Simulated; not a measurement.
## Redistribution: CH2FI + C3H6I2 → CH2I2 + C3H6FI

Species: CH2FI (fluoroiodomethane) `FCI`, singlet; C3H6I2 (1,2-diiodopropane) `CC(I)CI`, singlet; CH2I2 (diiodomethane) `ICI`, singlet; C3H6FI `CC(I)CF`, singlet. The partners trade F for I; both sit on C, so the bond types are kept.

Shapes, held fixed at every level: PBE0-D4/def2-TZVP. Flexible molecules stand in one conformer, not always the lowest. Programs: an electronic-structure code. Electronic energies: no zero-point or thermal term.

| level | kind | ΔE (kJ/mol) | less CCSD(T)/def2-TZVPP |
| --- | --- | --- | --- |
| HF/def2-TZVPP | Hartree–Fock | +4.2 | -6.2 |
| PBE-D4/def2-TZVPP | GGA | +16.9 | +6.5 |
| r2SCAN-D4/def2-TZVPP | meta-GGA | +15.7 | +5.3 |
| PBE0-D4/def2-TZVPP | global hybrid | +13.7 | +3.3 |
| wB97M-V/def2-TZVPP | range-separated hybrid | +8.7 | -1.7 |
| MP2/def2-TZVPP | perturbation theory | +12.0 | +1.6 |
| CCSD(T)/def2-TZVPP | coupled cluster or CI | +10.4 | 0.0 |

The highest level, CCSD(T)/def2-TZVPP, gives ΔE = +10.4 kJ/mol; the levels span +4.2 to +16.9. The column of differences is taken from that level and isn't an error. No measured value is set beside it here. For atoms past krypton def2 sets carry core potentials with scalar relativity. Outer-core shells of I are correlated in most correlated rows, in sets that cover them unevenly.

Time and hardware: 23 timed runs behind this (inputs of 5 to 11 atoms) took 0.75 s to 5.7 min of wall time each (median 4.9 s), on 2 to 4 threads of AMD EPYC 7R13 or Arm Neoverse V2 (where recorded), plus one NVIDIA H100 GPU for 6 of the runs. Some hosts and some GPUs were shared with other jobs. The program was a development build.
